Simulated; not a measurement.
Reactions of CH4AlFS, SMILES `C[S][AlH][F]`.

Isolated molecules relaxed with PBE0-D4/def2-TZVP; ΔE leaves out vibrations. CCSD(T)/CBS is the MP2 limit (def2-TZVPP, def2-QZVPP) plus CCSD(T) − MP2 in def2-TZVPP, frozen cores. This one scheme is used for every species. DFT in def2-TZVPP. For Br, Ge outer-core shells are correlated without core-valence functions, which leaves a few kJ/mol of doubt a bond. Scalar relativity is left out up to krypton. One conformer a species, not always the lowest.

```json
{"reaction": "`C[S][AlH][F]` + `N[SiH2][SiH2]F` → `C[S][AlH2]` + `N[SiH](F)[SiH2]F`", "B2PLYP (kJ/mol)": "35"}
{"reaction": "`C[S][AlH][F]` + `BO[SiH2]B` → `[BH2][AlH][S]C` + `BO[SiH2]F`", "B2PLYP (kJ/mol)": "43"}
{"reaction": "`C[S][AlH][F]` + CH₃OH → `C[O][AlH][F]` + CH₃SH", "B2PLYP (kJ/mol)": "-38"}
{"reaction": "`C[S][AlH][F]` + `CF` → `C[S][AlH][CH2]F` + H–F", "B2PLYP (kJ/mol)": "215"}
{"reaction": "`C[S][AlH][F]` + `CNBS` → `C[NH][AlH][F]` + `CSBS`", "B2PLYP (kJ/mol)": "53"}
{"reaction": "`C[S][AlH][F]` + `CN[SiH3]` → `C[N]([SiH3])[AlH][F]` + CH₃SH", "B2PLYP (kJ/mol)": "8"}
{"reaction": "`C[S][AlH][F]` + HBr → `[F][AlH][Br]` + CH₃SH", "B2PLYP (kJ/mol)": "-56"}
{"reaction": "`C[S][AlH][F]` + `BC=C` → `B[C](=C)[AlH][F]` + CH₃SH", "B2PLYP (kJ/mol)": "105"}
{"reaction": "`C[S][AlH][F]` + `[CH3][GeH2][Cl]` → `[CH3][GeH]([CH3])[Cl]` + `[F][AlH][SH]`", "B2PLYP (kJ/mol)": "-60"}
{"reaction": "`C[S][AlH][F]` + `BBN` → `C[S][Al]([NH2])[F]` + `BB`", "B2PLYP (kJ/mol)": "38"}
```

(1) Give the CCSD(T)/CBS values in the same order. (Estimate.)

Largest T1 diagnostic: 0.013, for `CSBS`.

Answers

(1) The program gave: 35, 41, -30, 208, 55, 8, -55, 105, -62, 35 kJ/mol.

Wall-clock times of runs on species here (2 to 12 atoms): PBE0-D4/def2-TZVPP single point (28 runs), 0.15 to 5.5 s each; PBE0-D4/def2-TZVP relaxation (28 runs), 0.76 s to 2.7 min each; MP2/def2-QZVPP single point (21 runs), 2.8 to 38 s each; PBE0-D4/def2-TZVP vibrational analysis (24 runs), 1.2 s to 3.9 min each. They ran on 2 to 4 threads of various AMD EPYC, Arm Neoverse and Intel Xeon processors (where recorded). Some hosts were shared, and the program was a development build.
